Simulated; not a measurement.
Reactions of H6N2Si, SMILES `NN[SiH3]`.

Gas-phase electronic energies from the program, PBE0-D4/def2-TZVP geometries. CBS: MP2 limit from def2 TZ/QZ plus the TZ coupled-cluster correction, frozen cores. This one scheme is used for every species. Functionals use def2-TZVPP. For As outer-core shells are correlated without core-valence functions, which leaves a few kJ/mol of doubt a bond. Scalar relativity is left out up to krypton. One conformer a species, not always the lowest.

```
                                               reaction  CCSD(T)/def2-SVP (kJ/mol)  PBE0-D4 (kJ/mol)  r2SCAN-D4 (kJ/mol)  MP2/CBS(def2) (kJ/mol)
`NN[SiH3]` + `N[SiH](O)Cl` → `N[SiH](Cl)O[SiH3]` + `NN`                        -61               -57                 -60                     -63
                `NN[SiH3]` + `BOC` → `COB[SiH3]` + `NN`                         56                51                  57                      69
            `NN[SiH3]` + `CC#CO` → `OC#CC[SiH3]` + `NN`                         45                41                  45                      45
         `NN[SiH3]` + `O[AsH2]` → `O[AsH][SiH3]` + `NN`                         22                 9                  15                      19
            `NN[SiH3]` + `BNCC` → `BN([SiH3])CC` + `NN`                         10                10                  11                       3
        `NN[SiH3]` + `COB(O)F` → `COB(F)O[SiH3]` + `NN`                        -42               -43                 -47                     -49
```

(1) Give the CCSD(T)/CBS values in the same order. (Best estimate.)

Largest T1 diagnostic: 0.014, for `COB[SiH3]`.

Answers

(1) The program gave: -64, 60, 43, 16, 4, -50 kJ/mol.

Wall-clock times of runs on species here (5 to 15 atoms): PBE0-D4/def2-TZVPP single point (14 runs), 0.75 to 7 s each on 2 to 4 threads, plus one NVIDIA H100 GPU for one of the runs; PBE0-D4/def2-TZVP vibrational analysis (14 runs), 9 s to 7.2 min each on 2 to 4 threads, plus one NVIDIA H100 GPU for one of the runs. They ran on various AMD EPYC, Arm Neoverse and Intel Xeon processors (where recorded). Some hosts and some GPUs were shared with other jobs. The program was a development build.
